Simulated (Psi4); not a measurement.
calcium atom (Ca), singlet.

Here is a job for Psi4.
```
memory 2 GB

molecule mol {
0 1
Ca    0.000000    0.000000    0.000000
}

set {
  basis cc-pvdz
  reference rhf
}

energy('scf')
print_variables()
```

What number of basis functions does HF/cc-pVDZ give?

27

Give the total energy at the level HF/cc-pVDZ.

-676.7498 Eh
